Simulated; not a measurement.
`[AlH2][NH][SiH2][SiH3]` + `BCN(B)C` → `BC[SiH2][NH][AlH2]` + `BN(C)[SiH3]`  (redistribution)

Program: an electronic-structure code. Geometries: PBE0-D4/def2-TZVP. ΔE: electronic, gas phase. CBS: MP2 limit from def2 TZ/QZ plus the TZ coupled-cluster correction, frozen cores. DFT in def2-TZVPP. B3LYP here is the variant with VWN-RPA as its local correlation; programs differ in this. One conformer a species, not always the lowest.

```
             level  ΔE (eV)
           PBE0-D4    -1.20
          B3LYP-D4    -1.29
               PBE    -1.11
     HF/def2-TZVPP    -1.44
SCS-MP2/def2-TZVPP    -1.44
     HF/def2-QZVPP    -1.45
    MP2/def2-QZVPP    -1.49
      HF/CBS(def2)    -1.45
```

(1) What does CCSD(T)/CBS give? (An estimate is asked.)

Largest T1 diagnostic among the species: 0.013.

## Answers

(1) The program gave: -1.36 eV. The listed levels differ from it by 0.16, 0.07, 0.25, -0.08, -0.08, -0.09, -0.13, -0.09 eV.

From PBE to PBE0 (25 % exact exchange), in def2-TZVPP and without D4, ΔE moves by −0.08 eV.

CCSD(T)/CBS has its own doubt, a few kJ/mol and more with outer-core shells, so smaller differences from it don't rank the levels.

Wall-clock times of runs on species here (12 to 14 atoms): PBE0-D4/def2-TZVPP single point (4 runs), 2.3 to 4.9 s each; CCSD(T)/def2-TZVPP single point (4 runs), 1.8 to 13 min each. They ran on 2 to 4 threads of Arm Neoverse V1 or Arm Neoverse V2 (where recorded). Some hosts were shared, so the times are rough. The program was a development build.
